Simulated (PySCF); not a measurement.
**Complete the spectrum of C7H6BrN**

C₇H₆BrN.
SMILES: `C=Nc1ccc(Br)cc1`

Computed with TDDFT B3LYP/def2-SVPD, vertical, gas phase, core orbitals frozen in the response (PySCF). The structure is a single PBE0-D3(BJ)/def2-SVP conformer in the gas phase; no vibrational or solvent corrections. The B3LYP/def2-SVPD calculation is non-relativistic and has no spin–orbit coupling, an omission that weighs most on bromine. Torsions of this conformer, `[CH2:1]=[N:2][c:3]1[cH:4][cH:5][c:6]([Br:7])[cH:8][cH:9]1`: C1–N2–C3–C4 43°.

Orbital energies (eV): HOMO-3 -8.09, HOMO-2 -7.84, HOMO-1 -7.57, HOMO -6.52, LUMO -1.73, LUMO+1 -0.93, LUMO+2 -0.33.

Lowest singlets, with some entries withheld (?).

| state | ν̃ (cm⁻¹) | f | main configurations (H = HOMO, L = LUMO) |
| --- | --- | --- | --- |
| S1 | 32760 | ? | ? |
| S2 | 37760 | ? | H→L+1 (64%), H-1→L (33%) |
| S3 | 40670 | 0.114 | ? |
| S4 | ? | 0.013 | H→L+2 (92%) |
| S5 | ? | ? | H-1→L (53%), H→L+1 (28%), H-2→L (8%) |
| S6 | 45700 | 0.0001 | ? |

(1) Supply the missing values.

(2) How far apart are S4 and S5, in eV and cm⁻¹?

(3) Which level carries the most intensity, and what share of the listed sum of f?

(4) What is the mean static polarisability from the same response equations?

## Answers

(1) 
- S1: f = 0.152; H→L (82%), H-2→L (12%)
- S2: f = 0.0034
- S3: H-2→L (72%), H→L (13%)
- S4: ν̃ = 42200 cm⁻¹
- S5: ν̃ = 43700 cm⁻¹; f = 0.069
- S6: H-3→L (96%)

(2) 5.418 − 5.232 = 0.186 eV, or about 1500 cm⁻¹.

(3) S1, with f = 0.152 of 0.352, 43%.

(4) 118.1 au (17.50 Å³), with principal values 68.6, 104.7 and 181.1 au.

Time and hardware: the TDDFT B3LYP/def2-SVPD run behind this (15 atoms in its input) took 46 s of wall time on one thread of Intel Xeon 6975P-C, with a peak memory of 1.1 GiB. The host was shared, so the time is rough.
